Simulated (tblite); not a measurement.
Species: C5H10NP.
Numbering: `[CH3:1][P:2]1(=[NH:3])[CH2:4][CH:5]=[CH:6][CH2:7]1` (hydrogens: H8, H9, H10 on C1; H11 on N3; H12, H13 on C4; H14 on C5; H15 on C6; H16, H17 on C7)

Computed with GFN2-xTB (tblite), gas phase: L-BFGS steps from a force-field or distance-geometry start until the largest atomic force falls under 0.01 eV/Å.

At the end of the run (lengths in Å): P2=N3 1.555, P2–C4 1.869, P2–C7 1.869, C1–P2 1.814, N3–H11 1.011, C1–H10 1.088, C6–C7 1.493, N3–P2–C4 123.7°, C4–P2–C7 91.0°, C1–P2–N3 107.0°, C1–P2–C4 104.2°, C1–P2–C4–C5 80°, P2–C4–C5–C6 20°, C4–C5–C6–C7 0°, H16–C7–P2–C1 162°, H12–C4–P2–C1 -162°.

**Question.** These geometries were met on the way; a selection of coordinates is given. Order them by energy above the end point, lowest first.
A. P2=N3 1.557, P2–C4 1.862, P2–C7 1.863, C1–P2 1.837, N3–H11 1.014, C1–H10 1.097, C6–C7 1.489, N3–P2–C4 117.9°, C4–P2–C7 94.1°, C1–P2–N3 114.2°, C1–P2–C4 105.1°, C1–P2–C4–C5 103°, P2–C4–C5–C6 3°, C4–C5–C6–C7 0°, H16–C7–P2–C1 139°, H12–C4–P2–C1 -139°
B. P2=N3 1.557, P2–C4 1.877, P2–C7 1.876, C1–P2 1.820, N3–H11 1.013, C1–H10 1.092, C6–C7 1.490, N3–P2–C4 121.4°, C4–P2–C7 93.4°, C1–P2–N3 107.9°, C1–P2–C4 105.3°, C1–P2–C4–C5 104°, P2–C4–C5–C6 2°, C4–C5–C6–C7 0°, H16–C7–P2–C1 138°, H12–C4–P2–C1 -138°
C. P2=N3 1.695, P2–C4 1.777, P2–C7 1.781, C1–P2 1.779, N3–H11 1.038, C1–H10 1.103, C6–C7 1.506, N3–P2–C4 112.8°, C4–P2–C7 99.5°, C1–P2–N3 112.0°, C1–P2–C4 109.6°, C1–P2–C4–C5 104°, P2–C4–C5–C6 8°, C4–C5–C6–C7 -1°, H16–C7–P2–C1 137°, H12–C4–P2–C1 -137°
D. P2=N3 1.535, P2–C4 1.849, P2–C7 1.851, C1–P2 1.832, N3–H11 1.044, C1–H10 1.089, C6–C7 1.497, N3–P2–C4 116.2°, C4–P2–C7 95.4°, C1–P2–N3 115.5°, C1–P2–C4 105.6°, C1–P2–C4–C5 102°, P2–C4–C5–C6 5°, C4–C5–C6–C7 -1°, H16–C7–P2–C1 140°, H12–C4–P2–C1 -140°
E. P2=N3 1.556, P2–C4 1.865, P2–C7 1.865, C1–P2 1.808, N3–H11 1.015, C1–H10 1.085, C6–C7 1.497, N3–P2–C4 119.3°, C4–P2–C7 93.6°, C1–P2–N3 110.9°, C1–P2–C4 105.9°, C1–P2–C4–C5 103°, P2–C4–C5–C6 4°, C4–C5–C6–C7 0°, H16–C7–P2–C1 138°, H12–C4–P2–C1 -138°

**Answer.** B (0.041 eV), E (0.072 eV), A (0.122 eV), D (0.198 eV), C (0.765 eV).

```tsv
step	E above end (eV)	rms distance from the end, all atoms (Å)	largest force (eV/Å)	rms shift of all bonds from the end (Å)
14	0.041	0.351	0.190	0.004
9	0.072	0.359	0.236	0.003
4	0.122	0.368	0.432	0.007
1	0.198	0.372	1.813	0.013
0	0.765	0.374	7.415	0.048
```

Rows stand in the order of the answer.

Cost: the GFN2-xTB geometry optimisation behind this (17 atoms in its input) took 0.41 s of wall time on one thread of Arm Neoverse V1, with a peak memory of 0.18 GiB. The host was shared with other jobs.
